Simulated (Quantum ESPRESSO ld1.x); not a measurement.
ld1.x (Quantum ESPRESSO 7.5) input

```
 &input
    atom='Np',
    iswitch=1,
    rel=2,
    dft='PZ',
    config='[Kr] 4d10 4f12',
    rel_dist='average',
    verbosity='high',
    lsmall=.true.,
    prefix='ld1',
    max_out_wfc=37,
    file_charge='ld1.rho',
 /
```

Command: `OMP_NUM_THREADS=1 ld1.x < ld1.in > ld1.out`

Output (excerpt):

```
     Program LD1 v.7.5 starts

     --------------------------- All-electron run ----------------------------

     dirac relativistic calculation

     atomic number is 93.00
     dft =PZ   lsd =0 sic =0 latt =0  beta=0.20 tr2=1.0E-14
     Exchange-correlation= PZ
                           (   1   1   0   0   0   0   0)
     mesh =2143 r(mesh) =  99.82319 a.u. xmin = -8.00 dx = 0.00800
     1 Ry =  13.60569312 eV, c = 137.03599908

     n l j   nl                  e(Ry)          e(Ha)          e(eV)
     Spin orbit split results
     1 0 0.5 1S 1( 2.00)   -8822.404081812   -4411.202040906-120034.9225442
     2 0 0.5 2S 1( 2.00)   -1723.808434560    -861.904217280 -23453.6085634
     2 1 0.5 2P 1( 2.00)   -1666.106330710    -833.053165355 -22668.5314459
     2 1 1.5 2P 1( 4.00)   -1369.012107480    -684.506053740 -18626.3586160
     3 0 0.5 3S 1( 2.00)    -498.455398139    -249.227699070  -6781.8311826
     3 1 0.5 3P 1( 2.00)    -472.314495028    -236.157247514  -6426.1660769
     3 1 1.5 3P 1( 4.00)    -403.326183785    -201.663091892  -5487.5322850
     4 0 0.5 4S 1( 2.00)    -185.848065708     -92.924032854  -2528.5917495
     4 1 0.5 4P 1( 2.00)    -174.012246517     -87.006123258  -2367.5572258
     4 1 1.5 4P 1( 4.00)    -155.036199110     -77.518099555  -2109.3749480
     3 2 1.5 3D 1( 4.00)    -362.256829044    -181.128414522  -4928.7552477
     3 2 2.5 3D 1( 6.00)    -348.302303802    -174.151151901  -4738.8942596
     4 2 1.5 4D 1( 4.00)    -136.286173632     -68.143086816  -1854.2678553
     4 2 2.5 4D 1( 6.00)    -132.696742486     -66.348371243  -1805.4311567
     4 3 2.5 4F 1( 5.14)    -108.286131307     -54.143065653  -1473.3078720
     4 3 3.5 4F 1( 6.86)    -107.285623195     -53.642811598  -1459.6952657
     Averaged results
     1 0     1S 1( 2.00)   -8822.404081812   -4411.202040906-120034.9225442
     2 0     2S 1( 2.00)   -1723.808434560    -861.904217280 -23453.6085634
     2 1     2P 1( 6.00)   -1468.043515223    -734.021757612 -19973.7495593
     3 0     3S 1( 2.00)    -498.455398139    -249.227699070  -6781.8311826
     3 1     3P 1( 6.00)    -426.322287533    -213.161143766  -5800.4102157
     4 0     4S 1( 2.00)    -185.848065708     -92.924032854  -2528.5917495
     4 1     4P 1( 6.00)    -161.361548246     -80.680774123  -2195.4357073
     3 2     3D 1(10.00)    -353.884113899    -176.942056949  -4814.8386548
     4 2     4D 1(10.00)    -134.132514944     -67.066257472  -1824.9658361
     4 3     4F 1(12.00)    -107.714412386     -53.857206193  -1465.5292398

     final scf error:  8.2E-16 reached in  26 iterations

     Etot =  -56490.311463 Ry,  -28245.155732 Ha, -768589.842188 eV

     Ekin =   69946.108658 Ry,   34973.054329 Ha,  951665.289547 eV
     Encl = -141384.673485 Ry,  -70692.336742 Ha,-1923636.479731 eV
     Eh   =   15803.594236 Ry,    7901.797118 Ha,  215018.853419 eV
     Exc  =    -855.340872 Ry,    -427.670436 Ha,  -11637.505424 eV
```

Run on one thread of a shared host, so times are rough (Intel(R) Xeon(R) Processor @ 2.60GHz): 0.67 s of CPU time, 1.2 s wall, 26 iterations on 2143 mesh points.
